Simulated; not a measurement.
Values are calculated unless marked as measured or tabulated.
Cm76+, configuration [Ar] 3d2.

Code: a radial shooting solver on a logarithmic mesh with Libxc functionals. Model: scalar-relativistic Kohn-Sham, PBEsol, spin-polarised, spherical densities, finite nucleus; open shells are filled with parallel spins first (spin-orbit coupling, left out, can overturn this in heavy ions); Fermi nuclear charge, rms radius 5.8153 fm.

Energy parts (hartree):
| part | energy |
|---|---|
| total | -24250.0055 |
| kinetic | 30190.5243 |
| electron-nucleus | -56556.9229 |
| Hartree | 2377.1203 |
| exchange-correlation | -260.7272 |

Orbitals (lengths in bohr, moments of r in powers of bohr; r(max) is where P^2 peaks):
orbital	occ.	eigenvalue (hartree)	<1/r>	<r>	<r^2>	r(max)
1s up	1	-4966.726	132.5	0.01281	0.0002318	0.007513
1s down	1	-4966.716	132.5	0.01281	0.0002318	0.007513
2s up	1	-1131.869	31.47	0.05341	0.003399	0.04508
2s down	1	-1131.341	31.49	0.05339	0.003397	0.04507
2p up	3	-969.2058	25.67	0.05024	0.003092	0.03894
2p down	3	-968.7426	25.68	0.05022	0.003089	0.03893
3s up	1	-437.8881	12.19	0.1323	0.02002	0.1246
3s down	1	-437.2007	12.18	0.1324	0.02004	0.1246
3p up	3	-391.6546	10.57	0.1351	0.02114	0.1269
3p down	3	-390.9925	10.56	0.1352	0.02117	0.1270
3d up	2	-359.9835	9.761	0.1211	0.01693	0.1022
3d down	0	-359.1420	9.753	0.1212	0.01696	0.1023

The highest occupied level is 3d up at -9795.7 eV. Spin moment in Bohr magnetons: 2. The electron density at the nucleus is 9.58e+06 e/bohr^3 (large components only). The density falls to 0.001 e/bohr^3 at r = 0.45 bohr. For comparison, the ionisation energy in NIST's Atomic Spectra Database is 10020 eV (theoretical). In exact Kohn-Sham theory the highest level is minus the ionisation energy, but local and semilocal functionals leave it too shallow, through self-interaction and a potential that decays too fast; potentials with the right tail come closer. The spin density at the nucleus is -205.7 e/bohr^3 (1s -34.7, 2s -576.6, 3s 405.7). Summed over all electrons, <r^2> = 0.2266 bohr^2, which gives a Langevin (diamagnetic) susceptibility term of -0.18 x 10^-6 cm^3/mol.

The run behind this took 0.14 s of wall time on one thread (processor not recorded).
